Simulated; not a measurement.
Reactions of CH6AlNO2Si (`[NH2][AlH][C](=O)O[SiH3]`).

Program: an electronic-structure code. Geometries: PBE0-D4/def2-TZVP. ΔE: electronic, gas phase. CCSD(T)/CBS is the MP2 limit (def2-TZVPP, def2-QZVPP) plus CCSD(T) − MP2 in def2-TZVPP, frozen cores. This one scheme is used for every species. Functionals use def2-TZVPP. For Se outer-core shells are correlated without core-valence functions, which leaves a few kJ/mol of doubt a bond. Scalar relativity is left out up to krypton. Each species was taken in one conformer, which may not be the lowest.

```json
{"reaction": "`[NH2][AlH][C](=O)O[SiH3]` + H₂Se → `[NH2][AlH][SeH]` + `O=CO[SiH3]`", "PBE-D4 (kJ/mol)": "-114", "CCSD/CBS(def2) (kJ/mol)": "-125", "MP2/CBS(def2) (kJ/mol)": "-129", "ωB97X-V (kJ/mol)": "-118"}
{"reaction": "`[NH2][AlH][C](=O)O[SiH3]` + `OC([SiH3])Cl` → `[NH2][AlH][CH]([SiH3])Cl` + `O=C(O)O[SiH3]`", "PBE-D4 (kJ/mol)": "-87", "CCSD/CBS(def2) (kJ/mol)": "-96", "MP2/CBS(def2) (kJ/mol)": "-98", "ωB97X-V (kJ/mol)": "-96"}
{"reaction": "`[NH2][AlH][C](=O)O[SiH3]` + `C=N` → `C=[N][AlH][NH2]` + `O=CO[SiH3]`", "PBE-D4 (kJ/mol)": "-59", "CCSD/CBS(def2) (kJ/mol)": "-68", "MP2/CBS(def2) (kJ/mol)": "-71", "ωB97X-V (kJ/mol)": "-66"}
{"reaction": "`[NH2][AlH][C](=O)O[SiH3]` + CH₃NH₂ → `C[NH][AlH][NH2]` + `O=CO[SiH3]`", "PBE-D4 (kJ/mol)": "-75", "CCSD/CBS(def2) (kJ/mol)": "-87", "MP2/CBS(def2) (kJ/mol)": "-89", "ωB97X-V (kJ/mol)": "-83"}
{"reaction": "`[NH2][AlH][C](=O)O[SiH3]` + `[SiH3]N[SiH3]` → `[NH2][AlH][N]([SiH3])[SiH3]` + `O=CO[SiH3]`", "PBE-D4 (kJ/mol)": "-93", "CCSD/CBS(def2) (kJ/mol)": "-104", "MP2/CBS(def2) (kJ/mol)": "-108", "ωB97X-V (kJ/mol)": "-100"}
{"reaction": "`[NH2][AlH][C](=O)O[SiH3]` + CH₃OH → `C[O][AlH][NH2]` + `O=CO[SiH3]`", "PBE-D4 (kJ/mol)": "-118", "CCSD/CBS(def2) (kJ/mol)": "-134", "MP2/CBS(def2) (kJ/mol)": "-135", "ωB97X-V (kJ/mol)": "-131"}
{"reaction": "`[NH2][AlH][C](=O)O[SiH3]` + `N=C=CO` → `O=[C]([AlH2])O[SiH3]` + `N=C=C(N)O`", "PBE-D4 (kJ/mol)": "154", "CCSD/CBS(def2) (kJ/mol)": "169", "MP2/CBS(def2) (kJ/mol)": "172", "ωB97X-V (kJ/mol)": "160"}
{"reaction": "`[NH2][AlH][C](=O)O[SiH3]` + H₂S → `O=C(S)O[SiH3]` + `[NH2][AlH2]`", "PBE-D4 (kJ/mol)": "16", "CCSD/CBS(def2) (kJ/mol)": "27", "MP2/CBS(def2) (kJ/mol)": "21", "ωB97X-V (kJ/mol)": "20"}
{"reaction": "`[NH2][AlH][C](=O)O[SiH3]` + `[AlH2][N]([SiH3])[SiH3]` → `[NH2][AlH][N]([SiH3])[SiH3]` + `O=[C]([AlH2])O[SiH3]`", "PBE-D4 (kJ/mol)": "15", "CCSD/CBS(def2) (kJ/mol)": "12", "MP2/CBS(def2) (kJ/mol)": "12", "ωB97X-V (kJ/mol)": "12"}
```

Give the CCSD(T)/CBS values in the same order. (An estimate is asked.)

The calculation gave: -122, -92, -64, -84, -104, -130, 168, 26, 12 kJ/mol.

Largest T1 diagnostic: 0.016, for `O=[C]([AlH2])O[SiH3]`.

Wall times of runs on species here (3 to 14 atoms): PBE-D4/def2-TZVPP single point (22 runs), 0.2 to 7 s each on 2 to 4 threads; PBE0-D4/def2-TZVPP single point (22 runs), 0.25 to 6 s each on 2 to 4 threads; MP2/def2-QZVPP single point (15 runs), 4.9 to 56 s each on 2 to 4 threads; CCSD(T)/def2-QZVPP single point (7 runs), 7.5 to 87 s each on 2 threads, plus one NVIDIA H100 GPU for 2 of the runs; CCSD(T)/def2-TZVPP single point (22 runs), 0.3 s to 19 min each on 2 to 4 threads, plus one NVIDIA H100 GPU for 2 of the runs; PBE0-D4/def2-TZVP vibrational analysis (17 runs), 2.9 s to 3.1 min each on 2 to 4 threads. They ran on various AMD EPYC, Arm Neoverse and Intel Xeon processors (where recorded). Some hosts and some GPUs were shared with other jobs. The program was a development build.
